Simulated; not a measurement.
The gradient vanishes at this geometry of AlH5.

```xyz
6

Al     0.0000     0.3574     0.3547
H      0.0000    -0.1433     1.8547
H      1.0530    -0.6871    -0.5602
H      0.0000     1.7788    -0.3388
H     -1.0530    -0.6871    -0.5602
H      0.0000    -0.9037    -0.7501
```
Charge 0, spin multiplicity 1.

Task: Minimum or saddle, according to PBE/def2-TZVP, restricted?

Result: First-order saddle, 1173i cm⁻¹. Modes (cm⁻¹): 1173i, 567, 670, 671, 697, 1166, 1280, 1530, 1783, 1912, 1942, 1965. The lowest imaginary mode moves mainly H6, H3, H5. Stepping along it and relaxing lowers the energy by 16.1 kcal/mol: it ends as a unit of AlH3 + H2 held by a long Al1···H6 bond of 2.14 Å, SMILES [AlH3].[H][H]; an H2 unit (H3–H6 0.77 Å) sits side-on at Al1, and the point group is then Cs (minimum).
